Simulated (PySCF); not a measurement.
# Magnetisability: SMILES C=CB([SiH3])Cl, C₂H₆BClSi

Molfile (atoms numbered from 1):
```
C2H6BClSi
     RDKit          3D

 11 10  0  0  0  0  0  0  0  0999 V2000
   -1.8093   -0.5212    0.1894 C   0  0  0  0  0  0  0  0  0  0  0  0
   -1.2547    0.6473   -0.1357 C   0  0  0  0  0  0  0  0  0  0  0  0
    0.2741    0.8988   -0.2320 B   0  0  0  0  0  0  0  0  0  0  0  0
    1.6945   -0.4514    0.0418 Si  0  0  0  0  0  4  0  0  0  0  0  0
    0.7515    2.5123   -0.5945 Cl  0  0  0  0  0  0  0  0  0  0  0  0
   -1.2064   -1.3878    0.4091 H   0  0  0  0  0  0  0  0  0  0  0  0
   -2.8776   -0.6604    0.2530 H   0  0  0  0  0  0  0  0  0  0  0  0
   -1.9322    1.4722   -0.3394 H   0  0  0  0  0  0  0  0  0  0  0  0
    1.2400   -1.8495    0.0573 H   0  0  0  0  0  0  0  0  0  0  0  0
    2.7323   -0.3979   -0.9966 H   0  0  0  0  0  0  0  0  0  0  0  0
    2.3932   -0.2598    1.3216 H   0  0  0  0  0  0  0  0  0  0  0  0
  1  2  2  0
  2  3  1  0
  3  4  1  0
  3  5  1  0
  1  6  1  0
  1  7  1  0
  2  8  1  0
  4  9  1  0
  4 10  1  0
  4 11  1  0
M  END
```

Level of theory: GIAO wB97X-D/pcSseg-1 magnetisability, rotational g tensor and spin-rotation constants, non-relativistic, gas phase in PySCF. Geometry: GFN2-xTB.

Task: What are the magnetisability and the molar susceptibility?

Result: Isotropic -985 × 10⁻³⁰ J/T², or -59.3 × 10⁻⁶ cm³/mol; principal values -1236, -887, -831 × 10⁻³⁰ J/T², anisotropy 381 × 10⁻³⁰ J/T² (root of half the summed squared differences of the principal values). The susceptibility is in cgs units.

Task: Split it along the inertial axes a, b, c into diamagnetic and paramagnetic parts about the centre of mass, with the quadrupole moment.

Result: 
```csv
axis,χ (10⁻⁶ cm³/mol),diamagnetic (10⁻⁶ cm³/mol),paramagnetic (10⁻⁶ cm³/mol),summed x² of all electrons (Å²),quadrupole Θ (D Å)
a,-50.5,-500.5,450.0,118.6,+1.96
b,-52.9,-556.9,503.9,105.3,-0.35
c,-74.4,-950.1,875.6,12.6,-1.60
```
Anisotropies 2χaa − χbb − χcc = +26.4 and 2χbb − χaa − χcc = +19.1 × 10⁻⁶ cm³/mol. Θ is traceless in Buckingham's convention.

Task: And the rotational g tensor?

Result: 
```csv
axis,rotational constant (GHz),g,nuclear part,electronic part
a,3.0175,-0.0462,0.5917,-0.6379
b,2.4706,-0.0334,0.5515,-0.5849
c,1.3791,-0.0042,0.5631,-0.5673
```
Asymmetric top; isotopes 11B, 12C, 35Cl, 1H, 28Si; no vibrational averaging.

Cost: the PySCF run behind this (11 atoms in its input) took 20 s on one thread of Arm Neoverse V1, with a peak memory of 0.61 GiB. The host was shared with other jobs, which can slow a run.
